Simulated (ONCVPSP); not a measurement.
**S (Z = 16): ONCV pseudisation with PBEsol, scalar-relativistic reference atom.**

* Element: sulfur
* Generator: ONCVPSP 4.0.1
* Type: optimised norm-conserving Vanderbilt (ONCV)
* Functional: PBEsol
* Relativity: scalar-relativistic
* Frozen core: [Ne]
* Valence charge: 6
* Reference configuration: 3s2 3p3.5 (charge +0.5)
* Partial waves: 3s: rc 1.40 bohr, ncon 3, nbas 7, qcut 5.4 1/bohr, 2 projectors, debl 1.8 Ha; 3p: rc 1.20 bohr, ncon 3, nbas 7, qcut 5.6 1/bohr, 2 projectors, debl 1.2 Ha; d scattering state at 0.14 Ha: rc 1.25 bohr, ncon 3, nbas 7, qcut 7.4 1/bohr, 3 projectors, debl 1.6 Ha
* Local potential: polynomial inside 0.90 bohr (lpopt 5, dvloc0 0 Ha)
* Core correction: Teter function, fcfact 4.75, rcfact 1.4

All-electron outer shells of the reference configuration (PBEsol, scalar-relativistic, ld1.x):

```json
{"shell": "2s", "level (eV)": "-216.80", "outermost node (bohr)": "0.13", "outermost maximum (bohr)": "0.39"}
{"shell": "2p", "level (eV)": "-161.88", "outermost node (bohr)": "–", "outermost maximum (bohr)": "0.33"}
{"shell": "3s", "level (eV)": "-22.17", "outermost node (bohr)": "0.60", "outermost maximum (bohr)": "1.40"}
{"shell": "3p", "level (eV)": "-11.67", "outermost node (bohr)": "0.58", "outermost maximum (bohr)": "1.57"}
```

Task: Estimate the cutoffs (Ha) at which the residual kinetic energy of the hardest occupied pseudo-wave falls to 1 and 0.1 mHa per electron.

Result: 13 Ha and 46 Ha. The cutoffs count occupied waves only; projector 2 of the p channel, the hardest unoccupied one, needs 57 Ha at the loose tolerance.

Task: Does the potential have ghost states?

Result: Ghosts flagged at negative energy: d at -13384.5 eV; GHOST(+) flagged for s at 111.6 eV. A true bound ghost makes a file unfit for plane-wave use.

Task: Tests: 3s2 3p4; 3s2 3p3; 3s2 3p2; 3s0 3p6. Which has the largest error in its energy relative to the reference configuration, and how large is it?

Result: 3s2 3p2, with +4.1 meV (all-electron minus pseudo) on +29.33 eV.

Timing: the ONCVPSP run behind this took 4.5 s on one thread (processor not recorded).
